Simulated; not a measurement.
`OCCC[SiH3]` + `C=CS` → `C=CSC[SiH3]` + ethanol  (substitution at a C–C bond)

Calculated with an electronic-structure code (gas phase, PBE0-D4/def2-TZVP geometries, no zero-point term in ΔE). CBS: MP2 limit from def2 TZ/QZ plus the TZ coupled-cluster correction, frozen cores. This one scheme is used for every species. One conformer a species, not always the lowest.

| species | MP2/CBS(def2) energy (Eh) |
| --- | --- |
| `OCCC[SiH3]` | -484.32723 |
| `C=CS` | -476.19455 |
| `C=CSC[SiH3]` | -805.69245 |
| `CCO` | -154.83115 |

Work out ΔE.

ΔE = (-805.69245) + (-154.83115) − (-484.32723) − (-476.19455) = -0.00182 Eh = -0.05 eV. CCSD(T)/CBS gives -0.01 eV.

Largest T1 diagnostic among the species: 0.012.

Wall-clock times of runs on species here: PBE0-D4/def2-TZVP vibrational analysis (2 runs), 20 to 63 s each. They ran on 2 to 4 threads of Intel Xeon Platinum 8488C (where recorded). Some shared hosts; development build.
